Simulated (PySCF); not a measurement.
All of these have the formula C7H12O. The calculation used PySCF, TDDFT PBE0/def2-SVPD, vertical, gas phase, core orbitals frozen in the response. Geometries: PBE0-D3(BJ)/def2-SVP; one conformer of each isolated species. Triplets are in the Tamm–Dancoff approximation.

Problem. Rank by computed lowest singlet excitation energy, highest first.
A. `C=C1CC[C@@]1(C)OC`
B. `C=CC(=O)C(C)(C)C`
C. `CO[C@H]1C=CCCC1`
D. `C1CC(C2COC2)C1`

Solution. D (6.81 eV), C (6.29 eV), A (5.90 eV), B (3.62 eV).

```tsv
SMILES	S1 (eV)	gap (eV)	α (au)	HOMO (eV)	first f ≥ 0.01 (nm)	f (S1)	S1 mainly
C1CC(C2COC2)C1	6.81	7.92	82.8	-7.18	182	0.013	H→L (37%)
CO[C@H]1C=CCCC1	6.29	7.23	86.8	-6.92	197	0.053	H→L (78%)
C=C1CC[C@@]1(C)OC	5.90	7.27	87.3	-7.28	180	0.001	H→L (90%)
C=CC(=O)C(C)(C)C	3.62	5.53	89.0	-7.22	209	0.000	H→L (97%)
```

H and L stand for HOMO and LUMO.

Cost: 4 timed runs behind this (TDDFT PBE0/def2-SVPD; inputs of 20 atoms) took 75 s to 5.8 min of wall time each, on one thread of Arm Neoverse V1 (where recorded). Some hosts were shared, so the times are rough.
